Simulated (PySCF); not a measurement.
Species: Mo(C(OH)H)(CO)5, C6H2MoO6 (singlet state).
Bonds: Mo1–C2, Mo1–C6, Mo1–C8, Mo1–C10, Mo1–C12, Mo1–C14, C2–O3, C6–O7, C8–O9, C10–O11, C12–O13, C14–O15. Hydrogens: H4 on C2; H5 on O3.

Method: PySCF 2.14.0, PBE0-D3(BJ)/def2-SVP geometry optimisation, gas phase, def2 core potentials past Kr.

Problem. What internal coordinates does the optimisation give?

Solution. 
```tsv
bond	length (Å)
Mo1–C2	2.086
Mo1–C6	2.066
Mo1–C8 and 3 like bonds	2.048
C2–O3	1.314
C2–H4	1.112
O3–H5	0.969
C6–O7	1.144
C8–O9 and 3 like bonds	1.144
```

Bonds in one row agree within 0.01 Å and their mean is given. A selection of angles:
```tsv
angle	degrees
C2–Mo1–C6	178.8
C2–Mo1–C8	89.6
C6–Mo1–C8	90.9
C6–Mo1–C10	90.1
C8–Mo1–C10	178.6
C8–Mo1–C12	87.8
C8–Mo1–C14	92.0
C10–Mo1–C14	88.9
Mo1–C2–O3	126.8
Mo1–C2–H4	122.8
O3–C2–H4	110.4
C2–O3–H5	112.5
Mo1–C6–O7	179.8
Mo1–C8–O9	178.8
```

Torsions: H5–O3–C2–Mo1 180° (antiperiplanar). The mirror-image conformer, all signs reversed, is as good.

O3 (oxygen bonded to C and H) is bent (angle 112.5°). The 6 C–Mo bonds span 2.045 Å (Mo1–C14) to 2.086 Å (Mo1–C2), a spread of 0.041 Å. Mo1 (molybdenum bonded to 6 C) is octahedral (the three widest angles are 178.8°, 178.6° and 178.5°, the others run from 87.8° to 92.0°). The 6 C–O bonds span 1.143 Å (C8–O9) to 1.314 Å (C2–O3), a spread of 0.171 Å.

Point group: near Cs, missed by 0.25 Å at most; the miss may be what the optimiser left on a soft mode. Whether it is a minimum is left open (no frequencies). Torsions: Mo1–C2–O3–H 180°.

The PBE0-D3(BJ)/def2-SVP geometry optimisation behind this (15 atoms in its input) took 4.1 min of wall time on one thread of Intel Xeon Platinum 8488C, with a peak memory of 1.1 GiB. The host was shared with other jobs, which can slow a run.
